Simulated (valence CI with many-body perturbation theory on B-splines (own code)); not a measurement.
# Cn XCIX in brief

Computed by configuration interaction combined with many-body perturbation theory (CI+MBPT): four valence electrons over a frozen Dirac-Fock core [Ne], radial functions for each j: 9 s, 9 p, 8 d, 6 f, 3 g, 1 h, with the one-electron correlation potential Σ1, the two-electron term Σ2, the three-electron term Σ3, Breit, model QED; selected CI, second order for the rest, scaled by the run's own slope (own B-spline code, finite nucleus).

The last digits are not significant, and no measured levels were compared; by estimate large intervals hold to a few tenths of a per cent, small ones and those within an open d or f shell to about a per cent. The start configuration was taken from a lighter ion of the sequence.

Levels are named by their leading jj configuration (3d3/2^4 stands for four electrons in 3d with j = 3/2), which in mixed levels can hold well under half, so a name can repeat and another be missing.

Rates and lifetimes use the calculated energies. Strong lines usually hold to 10 to 20 %, long lifetimes can be off by a factor of two.

(1) What is the ground level?

(2) How well does LS coupling describe the low levels?

(3) Name the longest-lived excited levels whose lifetime is computed, and their main decay.

(4) What are the static dipole polarisabilities of the lowest levels?

(5) What is the ionisation energy?

(6) Where does the other parity begin?

## Answers

(1) (3s^2 3p1/2^2) J=0, composition 67 % 3s2 3p2 3P + 33 % 3s2 3p2 1S.

(2) Among the lowest 20 levels the leading LS term, summed over configurations, holds 58 % on average. For single configurations the figures are 54 % in LS and 91 % in jj coupling. Terms mix most in the J = 2 level at 34638 × 10³ cm⁻¹, where the leading one holds 27 %.

(3) (3s^2 3p1/2 3p3/2) J=2 at 24160 × 10³ cm⁻¹ lives 51.2 ps, mostly by E2 to (3s^2 3p1/2^2) J=0; (3s^2 3p1/2 3d3/2) J=2 at 27064 × 10³ cm⁻¹ lives 30.2 ps, mostly by E1 to (3s^2 3p1/2 3p3/2) J=2.

(4) (3s^2 3p1/2^2) J=0 0.000145 bohr³, of which the core gives 6.23e-06.

(5) 19338 eV.

(6) At (3s 3p1/2^2 3p3/2) J=2, 26724 × 10³ cm⁻¹.

Timing: the calculation behind this needed 49 s on one thread of Arm Neoverse N1. The host was shared with other jobs, which can slow a run.
